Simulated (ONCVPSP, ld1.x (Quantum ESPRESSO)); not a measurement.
Hardness and transferability of assorted potentials

Generated with ld1.x 7.5 (TM, RRKJ, ultrasoft, PAW), atompaw 4.2 or ONCVPSP 4.0.1. The cutoff is in Ry: for ld1.x and atompaw files where the sum of valence levels is converged to 10 mRy in a Bessel basis, for ONCV files where the hardest occupied wave has 1 mHa per electron of residual kinetic energy. The error is the largest all-electron minus pseudo excitation energy over each file’s own four to seven test configurations (ionisations up to +4, promotions, holes and added fractions of an electron), all of which were solved. The labels leave out finer settings (local radius, basis sizes, second energies), which also bear on the numbers. Spin-polarised tests are not counted. The rows are a selection from randomly drawn settings: files with unsolved tests, undetermined cutoffs or missed reference levels are left out.

A true bound ghost makes a file unfit for plane-wave use even where its test errors are small: the radial tests pick states by their node count and pass the ghost by.

```tsv
element	potential	cutoff (Ry)	largest error (meV)	bound ghosts
Be	ONCV, PBEsol, scalar-relativistic, rc 0.90/4.00 (sp), local smoothed, core correction no, reference 1s2 2s1.5 2p0.5, qcut 16.5/4, projectors 2/1	165	+1350	none
N	ONCV, PBE, scalar-relativistic, rc 0.95/2.55/2.35 (spd), local smoothed, core correction yes, reference 2s1 2p4, qcut 8.9/5/3.9, projectors 2/2/1	60	+9551	none
S	RRKJ, BLYP, scalar-relativistic, rc 1.10/1.60/1.64 (spd), local s, core correction yes, reference 3s2 3p4	60	+106	none
Ga	TM, LDA (PZ), fully relativistic, rc 1.65/2.70 (sp), local s, core correction yes, reference 4s2 4p1	15	-181	p1/2
I	TM, PW91, fully relativistic, rc 1.75/1.90/1.45 (spd), local smoothed, core correction yes, reference 4d10 5s1.5 5p5.5	100	+367	s
Pt	ONCV, revPBE, fully relativistic, rc 1.50/1.20/2.10 (spd), local smoothed, core correction yes, reference 5s2 5p6 5d9 6s1, qcut 6.7/7.2/5.9, projectors 2/2/2	204	-89	none
Bi	ONCV, BLYP, scalar-relativistic, rc 1.10/1.60/1.45 (spd), local smoothed, core correction yes, reference 5s2 5p6 5d10 6s2 6p3, qcut 9.8/9.9/9.9, projectors 3/2/3	82	-24	none
Pa	ONCV, Wu-Cohen, scalar-relativistic, rc 2.40/2.75/4.00/1.40 (spdf), local smoothed, core correction yes, reference 5f1.5 6s2 6p6 6d1.5 7s2, qcut 6.3/5.4/3.1/7.6, projectors 2/3/2/2	190	-92	s, p, d
```

Fill in the row for Cs: ONCV, PBE, scalar-relativistic, rc 2.80/2.95/2.90 (spd), local smoothed, core correction yes, reference 5s2 5p6, qcut 4.3/5.6/3.6, projectors 1/2/2.

cutoff 13 Ry, largest error -29 meV, bound ghosts: none.

Fill in the row for Li: ONCV, Wu-Cohen, fully relativistic, rc 0.90/4.00 (sp), local smoothed, core correction no, reference 1s2 2s0.75 2p0.25, qcut 13.2/2.3, projectors 2/2.

cutoff 122 Ry, largest error +384 meV, bound ghosts: none.

Time and hardware: 10 timed runs behind this took 1.9 to 5.9 s of wall time each (median 3.7 s), on one thread (processor not recorded).
